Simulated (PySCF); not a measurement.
Several species in one continuum solvent.

Computed with PySCF at PBE0/def2-SVPD, non-relativistic, each on one gas-phase PBE0-D3(BJ)/def2-SVP geometry that isn't relaxed in the solvent. The solvent is an IEF-PCM continuum (cavity from Bondi-type radii × 1.2). Specific hydrogen bonds and non-electrostatic terms are outside this model.

Question: Order them by E(solvent) − E(gas) in chloroform (ε = 4.711), most negative first (kJ/mol).
A. `[F:1][C:2]1=[CH:3][CH2:4][CH2:5][CH2:6][CH2:7]1` with C2–C3–C4–C5 -15°, C3–C4–C5–C6 45°, C4–C5–C6–C7 -61°, C5–C6–C7–C2 44°
B. `CN1C=CC=C1`
C. `[F:1][C:2]([F:3])=[C:4]([F:5])[C:6]([F:7])([F:8])[C:9]([F:10])([F:11])[F:12]` with C2–C4–C6–F7 122°

Answer: B (-13.0), A (-7.3), C (-4.7).

```csv
SMILES,charge,ΔE (kJ/mol),polarisation term (kJ/mol),HOMO shift (eV),dipole gas (D),dipole solvent (D),atoms,"lowest singlet, gas (eV)","lowest singlet, solvent (eV)"
Cn1cccc1,0,-13.0,-14.6,-0.10,2.15,2.71,13,5.74,5.97
FC1=CCCCC1,0,-7.3,-8.1,+0.02,1.93,2.31,16,6.36,6.44
FC(F)=C(F)C(F)(F)C(F)(F)F,0,-4.7,-5.0,+0.20,1.08,1.27,12,6.83,6.76
```

The polarisation term is half the interaction of the solute with the induced surface charges. Singlets are vertical TDDFT energies (frozen core, non-equilibrium response), the lowest in each medium.

Timing: 6 timed runs behind this (TDDFT PBE0/def2-SVPD; inputs of 12 to 16 atoms) took 14 s to 2.9 min of wall time each (median 72 s), on one thread of Arm Neoverse V1 (where recorded). Some hosts were shared with other jobs, which can slow a run.
